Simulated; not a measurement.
Initial-state core-level shifts of neutral flerovium when its valence configuration changes from [Rn] 5f14 6d10 7s2 7p2. All-electron calculation, non-relativistic Kohn-Sham, PBE, spin-polarised, spherical densities, point nucleus; open shells are filled with parallel spins first (spin-orbit coupling, left out, can overturn this in heavy ions); relativity is left out, which matters for an element this heavy. Program: a radial shooting solver on a logarithmic mesh with Libxc functionals. Shifts are changes of the shell-averaged eigenvalues in eV (positive: less bound); the change of the density at the nucleus, which sets a Mossbauer isomer shift, is in e/bohr^3, on a base of 1.077e+06.

valence                     3s       3d       4s      6p  density at nucleus
5f14 6d10 7s1 7p3       -0.806   -0.804   -0.810  -0.797               -29.6
5f13 6d10 7s2 7p3      -17.153  -17.169  -16.335  -6.838               +40.8
5f13 6d10 7s1 7p4      -18.209  -18.224  -17.394  -7.867                +6.7
5f14 6d10 7p4           -2.164   -2.161   -2.170  -2.129               -59.6
5f14 6d10 7s1.5 7p2.5   -0.427   -0.426   -0.429  -0.423               -14.5
5f13.5 6d10 7s1.5 7p3   -8.928   -8.934   -8.530  -3.814                +4.5
5f14 6d8 7s2 7p4       -10.683  -10.727  -10.581  -8.896               +26.6
5f13.5 6d10 7s2 7p2.5   -8.535   -8.542   -8.135  -3.426               +20.3
5f13.5 6d9.5 7s2 7p3   -11.165  -11.183  -10.740  -5.624               +27.0

Run times: 10 timed runs behind this needed 0.27 to 0.3 s of wall time each (median 0.29 s), on one thread (processor not recorded).
